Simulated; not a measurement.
Reactions of C₃H₄O₂Si (`C#C[SiH2]C(=O)O`).

Computed with an electronic-structure code on PBE0-D4/def2-TZVP structures; ΔE is electronic, products minus reactants. CCSD(T)/CBS adds triple-zeta CCSD(T) − MP2 to the extrapolated MP2 energy (def2 sets, frozen cores). This one scheme is used for every species. For Se outer-core shells are correlated without core-valence functions, which leaves a few kJ/mol of doubt a bond. Scalar relativity is left out up to krypton. One conformer a species, not always the lowest.

(1) Order these by ΔE at CCSD(T)/CBS, lowest first. (An estimate is asked.)
A. `C#C[SiH2]C(=O)O` + H₂ → `C#C[SiH2]C=O` + H₂O
B. `C#C[SiH2]C(=O)O` + H₂Se → `O=C(O)[SiH2][SeH]` + `C#C`
C. `C#C[SiH2]C(=O)O` + `OC[SiH2][SeH]` → `O=C(O)[SiH2][SeH]` + `C#C[SiH2]CO`
D. `C#C[SiH2]C(=O)O` + CH₄ → `C[SiH2]C(=O)O` + `C#C`
E. `C#C[SiH2]C(=O)O` → `C#CC(=O)O` + `[SiH2]`
F. `C#C[SiH2]C(=O)O` + H₂O → `C#C[SiH2]O` + `O=CO`
G. `C#C[SiH2]C(=O)O` + H–F → `C#C[SiH2]F` + `O=CO`
H. `C#C[SiH2]C(=O)O` + `C=CCC` → `C=C(CC)C(=O)O` + `C#C[SiH3]`

Largest T1 diagnostic: 0.016, for `C#CC(=O)O`.

## Answers

(1) G (-146.6 kJ/mol), F (-105.3 kJ/mol), B (-27.4 kJ/mol), H (-17.9 kJ/mol), C (-4.7 kJ/mol), A (+16.7 kJ/mol), D (+35.8 kJ/mol), E (+283.2 kJ/mol).

Wall times of runs on species here: PBE0-D4/def2-TZVP vibrational analysis (19 runs), 0.15 s to 4.4 min each. They ran on 2 to 4 threads of various AMD EPYC and Arm Neoverse processors (where recorded), plus one NVIDIA H100 GPU for one of the runs. Some shared hosts and GPUs; development build.
